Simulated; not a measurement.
Consider the formal exchange of groups at a C–S bond: `CCS[Si](O)(O)O` + `CCN` → `CCC(C)N` + `O[Si](O)(O)S`.

Computed with an electronic-structure code on PBE0-D4/def2-TZVP structures; ΔE is electronic, products minus reactants. CBS: MP2 limit from def2 TZ/QZ plus the TZ coupled-cluster correction, frozen cores. Functionals use def2-TZVPP. One conformer a species, not always the lowest.

| level | ΔE (kJ/mol) |
| --- | --- |
| PBE-D4 | -11.2 |
| CCSD(T)/def2-TZVPP | -21.0 |
| HF/def2-QZVPP | -18.3 |
| HF/CBS(def2) | -18.3 |

What does CCSD(T)/CBS give? (Estimate.)

The calculation gave: -18.5 kJ/mol. The listed levels differ from it by 7.3, -2.5, 0.2, 0.2 kJ/mol.

Largest T1 diagnostic among the species: 0.011.

From PBE to PBE0 (25 % exact exchange), in def2-TZVPP and without D4, ΔE moves by −3.3 kJ/mol.

CCSD(T)/CBS has its own doubt, a few kJ/mol and more with outer-core shells, so smaller differences from it don't rank the levels.

Wall times of runs on species here: PBE0-D4/def2-TZVP vibrational analysis (3 runs), 47 s to 4 min each. They ran on 2 to 4 threads of Intel Xeon Platinum 8375C (where recorded). Some shared hosts; development build.
